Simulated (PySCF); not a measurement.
Atoms are numbered as in `[AsH2:1][SiH2:2][CH:3]1[CH2:4][CH2:5]1` (H(Xn): hydrogen on atom n). Ha(C4), Ha(C5) are cis to Si2 on the ring; Hb(C4), Hb(C5) are trans to Si2 on the ring.

Geometry: PBE0-D3(BJ)/def2-SVP; GIAO shifts from PySCF 2.14.0 with density-fitted response routines, gas phase, non-relativistic, averaged over equivalent atoms.

At B97-2/pcSseg-1 (161 basis functions, 14 s wall time on 1 thread of an Arm Neoverse V2, shared host):
```tsv
atoms	δ (ppm)
As1	-69.6
Si2	-30.5
C4/C5	3.8
C3	-7.6
H(Si2)	4.68
H(As1)	1.55
Hb(C4)/Hb(C5)	0.67
Ha(C4)/Ha(C5)	0.27
H(C3)	-0.15
```

Shifts are taken against calculated references (same method and geometry level): 75As (σref 1883.73) vs AsH3; 29Si (σref 357.41) and 13C (σref 183.69) and 1H (σref 31.38) vs TMS.

**Question.** Predict the values at PBE0/pcSseg-1 on the same geometry.

**Answer.** 
| atoms | δ at PBE0/pcSseg-1 | change |
| --- | --- | --- |
| As1 | -70.5 | -0.9 |
| Si2 | -32.4 | -1.9 |
| C4/C5 | 3.6 | -0.2 |
| C3 | -7.9 | -0.3 |
| H(Si2) | 4.77 | +0.09 |
| H(As1) | 1.58 | +0.03 |
| Hb(C4)/Hb(C5) | 0.68 | +0.01 |
| Ha(C4)/Ha(C5) | 0.27 | +0.00 |
| H(C3) | -0.13 | +0.02 |

References, each an isolated molecule treated in the same way: AsH3 for 75As (σref 1910.42); 29Si (σref 351.99), 13C (σref 184.41), 1H (σref 31.27) vs TMS.

The largest change is at Si2 (silicon bonded to C, As, 2 H). Cost: 161 basis functions, 13 s wall time on 1 thread of an Arm Neoverse V2, shared host.

Relativistic effects, spin–orbit coupling among them, are left out; they matter for As and for the light atoms bonded to it.
